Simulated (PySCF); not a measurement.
## [LrH2]+, singlet: data card

Level of theory: PBE0 in PySCF with Lr Stuttgart RSC 1997 with ECP60, H def2-TZVP; scalar-relativistic core potentials, no spin–orbit coupling; density-fitted integrals.

The structure is a minimum.

Coordinates in bohr (charge 1 multiplicity 1):
```
Lr    0.0000    0.0000   -0.0171
H     2.7177    0.0000    2.2221
H    -2.7177    0.0000    2.2221
```

* Point group: C2v
* Bond lengths: Lr–H 1.863 Å (×2)
* Bond angles: H–Lr–H 101.0°
* Entropy at 298.15 K and 1 bar: 240.9 J/(mol K)
* Lowest empty level: -8.19 eV
* Zero-point energy: 24.7 kJ/mol
* Enthalpy at 298.15 K above 0 K: 10.24 kJ/mol
* Dipole moment about the centre of mass: 3.79 D
* Highest occupied level: -13.04 eV
* Heat capacity Cp at 298.15 K: 37.2 J/(mol K)
* Rotational symmetry number: 2
* Principal polarisabilities: 24.2, 37.2, 46.4 bohr³
* Rotational constants: 6.002, 4.044, 2.416 cm⁻¹
* Principal quadrupole moments (Buckingham, traceless) about the centre of mass: -5.62, -0.86, 6.48 D Å

Harmonic modes (masses in u: Lr 262.110, H 1.008):
```tsv
symmetry	ω (cm⁻¹)	IR (km/mol)	μ (u)	type
a1	682	19.6	1.01	bend
b2	1719	151	1.01	stretch
a1	1722	52.4	1.01	stretch
```

In C2v the vibrations span 2a1 + b2. Here b1 is antisymmetric to the molecular plane and b2 lies in it.

Charges (e):
```json
{"atom": "Lr1", "Mulliken": "1.20", "Löwdin": "1.27", "polar tensor": "1.57", "Mayer order to Lr1": "–"}
{"atom": "H2,3", "Mulliken": "-0.10", "Löwdin": "-0.13", "polar tensor": "-0.28", "Mayer order to Lr1": "0.98"}
```

Mulliken populations on Lr1 (electrons outside its core potential): s 4.92, p 12.16, d 10.73, f 14.00.

Outer orbital energies (eV). occupied: -21.10, -21.02, -20.92, -20.92, -20.77, -20.74, -14.31, -13.04; empty: -8.19, -6.75, -6.66, -6.63.

Formally Lr is in oxidation state +3, d0. A d0 centre has no lone pair, yet it is C2v rather than linear: covalent bonding through the d orbitals favours lower symmetry. The polar-tensor charge on Lr, 1.57, is far below the formal one.

Only a few start shapes were tried, so a lower isomer may exist. No spin–orbit coupling is included, which matters more the heavier the element.

The final relaxation and frequency run took about 80 core-seconds on a shared host.
